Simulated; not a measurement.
Someone proposes this structure and relaxes it. Al2(mu-F)2F4 (intended: bonds 8 Al–F), positions of Al1 and F3 exchanged.

```xyz
8

Al     0.0025     1.1713     0.0010
Al    -1.3523     0.0084     0.0034
F      1.3524    -0.0085    -0.0031
F      2.0494     0.0060     1.4624
F      2.0295    -0.0110    -1.4778
F      0.0001    -1.1738     0.0068
F     -2.0405     0.0025     1.4725
F     -2.0413     0.0051    -1.4653
```
Charge 0, spin multiplicity 1.

Problem. Describe the outcome of relaxing it with PBE/def2-TZVP, restricted.

Solution. After 25 energy evaluations the energy has fallen by 491.1 kcal/mol and it is the intended molecule with like atoms exchanged. Against the start: No longer counted as bonds: Al1–Al2 (1.79 → 2.77 Å). Newly counted as bonds: Al1–F4 (2.77 → 1.65 Å), Al1–F5 (2.77 → 1.82 Å), Al1–F6 (2.35 → 1.82 Å), Al2–F5 (3.69 → 1.82 Å). The end point (D2h): minimum.

Final geometry:
```xyz
8

Al     1.3460     0.0197     0.3204
Al    -1.3461    -0.0195    -0.3205
F      2.4154    -0.5651    -0.7856
F      1.7862     0.6259     1.7858
F      0.0978     1.0810    -0.4769
F     -0.0978    -1.0808     0.4770
F     -2.4156     0.5652     0.7854
F     -1.7860    -0.6263    -1.7857
```

Bonds are judged by distance (1.2 times the sum of covalent radii, 1.32 for bridging hydrogen, 1.5 where pieces are held stiffly; atoms across a flat four-ring of two O, N, S or halogen bridges, and doubly bridged s-block atoms, are not joined).
